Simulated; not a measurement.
A single point on `O=C([SiH3])O[SiH3]`.

```yaml
crystal:
  periodic: [false, false, false]
  atoms:
    - {symbol: O, position_ang: [-1.255806, -0.896120, -0.084568]}
    - {symbol: C, position_ang: [-0.180106, -0.450405, 0.227317]}
    - {symbol: Si, position_ang: [0.937981, -1.296258, 1.541372]}
    - {symbol: O, position_ang: [0.307356, 0.669173, -0.325409]}
    - {symbol: Si, position_ang: [-0.659783, 1.439588, -1.493166]}
    - {symbol: H, position_ang: [0.153686, -1.351822, 2.797544]}
    - {symbol: H, position_ang: [1.215294, -2.665747, 1.047542]}
    - {symbol: H, position_ang: [2.197649, -0.541521, 1.738483]}
    - {symbol: H, position_ang: [-1.939299, 1.880526, -0.896309]}
    - {symbol: H, position_ang: [0.165044, 2.606307, -1.877930]}
    - {symbol: H, position_ang: [-0.876615, 0.549279, -2.654278]}
basis:
  gaussian: {orbitals: def2-QZVPP}
correlation: {method: mp2}
```

```sh
$ dft run in.yaml --threads 4 --pin off --events-out ev --progress --plain --max-ram 10444MiB
```

It prints (some lines left out):

```
Functional definition: HF
2939 factors; integrals over basis functions are off by at most 7.4e-4 eV
mean field evaluation 1: about -20924.3720 eV, gradient 4.3e1 eV
mean field evaluation 2: about -20924.5342 eV, gradient 4.3e1 eV
mean field evaluation 4: about -20928.7850 eV, gradient 4.6e0 eV
mean field evaluation 8: about -20928.8837 eV, gradient 5.0e-1 eV
mean field evaluation 16: about -20928.8857 eV, gradient 1.6e-6 eV
mean field -20928.88572483 eV, -769.1223642791 hartree, gradient 1.6e-6 eV, S^2 0.000000; 0 other end points of the search recorded, 0 dependent functions left out
13 core orbitals not correlated: weight in the atoms' cores, before any rotation towards them, 1.000 or more for the frozen orbitals, at most 0.000 for the correlated occupied ones
reference -20928.88572483 eV, -769.1223642791 hartree; 15, 15 occupied and 463, 463 virtual orbitals, 2939 factors
second order -25.40377145 eV of doubles, -0.00000000 eV of singles
Total energy: -20954.28949628 eV, -770.0559356607 hartree
```

It took 26 s on 4 threads of an Arm Neoverse V1 on a shared host, with 3 GiB of host memory at the peak.
